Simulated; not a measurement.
A set of 12 reactions (ligand exchange), with CCSD(T)/CBS values in kJ/mol:

```json
{"reaction": "`C[SiH2][CH2][AlH2]` + `CCNC` → `CC[N](C)[AlH2]` + `C[SiH2]C`", "ΔE": "-82.2"}
{"reaction": "`C[SiH2]C=O` + H–F → `O=C[SiH2]F` + CH₄", "ΔE": "-128.4"}
{"reaction": "`[OH][Mg][Cl]` + HBr → `[Cl][Mg][Br]` + H₂O", "ΔE": "-88.2"}
{"reaction": "`C[Si](C)(Cl)Cl` + HCl → `C[Si](Cl)(Cl)Cl` + CH₄", "ΔE": "-92.6"}
{"reaction": "`[CH3][Sc]([Cl])[O][SiH3]` + `O[SiH3]` → `[SiH3][O][Sc]([Cl])[O][SiH3]` + CH₄", "ΔE": "-226.5"}
{"reaction": "`C[SiH2]BN` + H₂Te → `C[SiH2][TeH]` + `BN`", "ΔE": "-86.9"}
{"reaction": "`CO[SiH](F)S[SiH2]F` + `CN[SiH3]` → `CN([SiH3])[SiH2]F` + `CO[SiH](F)S`", "ΔE": "-9.2"}
{"reaction": "`C[SiH](F)CF` + HI → `C[SiH](I)CF` + H–F", "ΔE": "38.0"}
{"reaction": "`N[SiH2]N[SiH](N)F` + `C=N` → `C=N[SiH2]N` + `N[SiH](N)F`", "ΔE": "26.6"}
{"reaction": "`CO[SiH](Cl)SC` + CH₃OH → `CO[SiH](Cl)OC` + CH₃SH", "ΔE": "-48.5"}
{"reaction": "`BC[SiH](O)F` + H₂Se → `O[SiH](F)[SeH]` + `BC`", "ΔE": "-45.1"}
{"reaction": "`O[SiH](O)N[Si](F)(F)F` + `N=C=O` → `O=C=N[Si](F)(F)F` + `N[SiH](O)O`", "ΔE": "-11.0"}
```

Isolated molecules relaxed with PBE0-D4/def2-TZVP; ΔE leaves out vibrations. CCSD(T)/CBS adds triple-zeta CCSD(T) − MP2 to the extrapolated MP2 energy (def2 sets, frozen cores). This one scheme is used for every species. Functionals use def2-TZVPP. B3LYP here is the variant with VWN-RPA as its local correlation; programs differ in this. def2 core potentials past Kr. For Br, I, Mg, Sc, Se, Te outer-core shells are correlated without core-valence functions, which leaves a few kJ/mol of doubt a bond. Scalar relativity is left out up to krypton. One conformer a species, not always the lowest.

Task: Give the mean, mean absolute and largest difference (level minus CCSD(T)/CBS, kJ/mol) for: PBE-D4, r2SCAN-D4, PBE0-D4, B3LYP-D4, ωB97X-V, ωB97M-V, B2PLYP, PBE, r2SCAN, CCSD/def2-TZVPP, CCSD(T)/def2-TZVPP, MP2/def2-QZVPP, HF/CBS(def2), CCSD/CBS(def2). (Best estimate.)

Result: the program gave:
| level | mean | mean absolute | largest |
| --- | --- | --- | --- |
| PBE-D4 | 4.0 | 5.1 | 12.9 |
| r2SCAN-D4 | 0.7 | 3.2 | 8.9 |
| PBE0-D4 | 2.5 | 4.6 | 9.3 |
| B3LYP-D4 | 0.3 | 3.6 | 11.5 |
| ωB97X-V | 1.5 | 2.8 | 11.5 |
| ωB97M-V | 1.6 | 2.7 | 10.3 |
| B2PLYP | -1.6 | 5.1 | 15.3 |
| PBE | 3.3 | 5.0 | 10.9 |
| r2SCAN | 0.4 | 3.4 | 10.4 |
| CCSD/def2-TZVPP | 0.8 | 4.3 | 13.4 |
| CCSD(T)/def2-TZVPP | 1.2 | 3.6 | 9.1 |
| MP2/def2-QZVPP | -2.8 | 3.5 | -10.5 |
| HF/CBS(def2) | -6.5 | 12.7 | 30.6 |
| CCSD/CBS(def2) | -0.5 | 1.6 | 4.3 |

The largest T1 diagnostic in the set is 0.018, for `N=C=O` (customary mark 0.02).

CCSD(T)/CBS is a level of theory with its own doubt, and the functionals carry their triple-zeta basis error, so these figures describe this set and don't rank the functionals.

Wall times of runs on species here (2 to 15 atoms): PBE-D4/def2-TZVPP single point (45 runs), 0.2 to 23 s each on 2 to 4 threads, plus one NVIDIA H100 GPU for 7 of the runs; wB97X-V/def2-TZVPP single point (45 runs), 0.4 to 27 s each on 2 to 4 threads, plus one NVIDIA H100 GPU for 7 of the runs; CCSD(T)/def2-QZVPP single point (16 runs), 0.75 to 87 s each on 2 to 4 threads, plus one NVIDIA H100 GPU for 2 of the runs; PBE0-D4/def2-TZVP vibrational analysis (37 runs), 0.8 s to 4.3 min each on 2 to 4 threads, plus one NVIDIA H100 GPU for 3 of the runs. They ran on various AMD EPYC, Arm Neoverse and Intel Xeon processors (where recorded). Some hosts and some GPUs were shared, so the times are rough. The program was a development build.
